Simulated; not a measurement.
H5B2Si, SMILES `B[B-][SiH3]` (charge -1, multiplicity 1).

Cartesian coordinates (Å):
```xyz
8

B      1.9620    -0.4071    -0.1584
B      0.4773    -0.0404    -0.0683
Si    -1.4301     0.3346     0.0964
H      2.7548     0.2910    -0.7623
H      2.4183    -1.4043     0.3652
H     -1.8766     1.5925     0.8057
H     -2.0259    -0.7814     0.9116
H     -2.2827     0.3818    -1.1507
```
Charge -1, spin multiplicity 1.

### Question
Give the natural occupations of the active orbitals, the CASSCF energy and the corrected energy for frozen-core SC-NEVPT2@CASSCF(2e,2o)/aug-cc-pVTZ // PBE0-D3(BJ)/def2-TZVPD.

### Answer

```
Property                    Value
-------------------  ------------
natural occupations    1.94, 0.06
CASSCF energy        -341.1684 Ha
corrected energy     -341.5112 Ha
```
